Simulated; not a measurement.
Species: C4H10OSi, net charge 0, singlet state. 
Coordinates optimised at B3LYP-D3(BJ)/def2-TZVP:
SMILES: C[SiH2]CC(C)=O
```xyz
16

C      2.3071    -0.4258     0.2189
Si     1.1119     0.3991    -0.9550
C     -0.4197     1.0303    -0.0218
C     -1.1798    -0.1115     0.5932
C     -2.3312    -0.6715    -0.2115
O     -0.8648    -0.5806     1.6661
H      3.1546    -0.8535    -0.3200
H      2.6923     0.2922     0.9453
H      1.8084    -1.2228     0.7724
H      1.7372     1.5614    -1.6330
H      0.6599    -0.5540    -2.0007
H     -1.0374     1.5997    -0.7191
H     -0.0628     1.6912     0.7703
H     -3.1368     0.0665    -0.2548
H     -2.7007    -1.5845     0.2492
H     -2.0220    -0.8672    -1.2408
```

Computed values are from the program. Cores are frozen in the correlated levels unless marked. Open shells are spin-unrestricted. No spin-orbit coupling. No relativistic terms. CBS(X,Y): correlation extrapolated as X^-3; Hartree-Fock from the larger set.

The atomisation energy De is 6247.2 kJ/mol at CCSD(T)/CBS(cc-pV(T+d)Z,cc-pV(Q+d)Z) and the total energy is -522.4802 Eh at CCSD(T)/CBS(cc-pV(T+d)Z,cc-pV(Q+d)Z). The dipole moment is 2.19 D at CCSD(T)/aug-cc-pV(D+d)Z and the T1 diagnostic is 0.013 at CCSD/cc-pV(Q+d)Z.
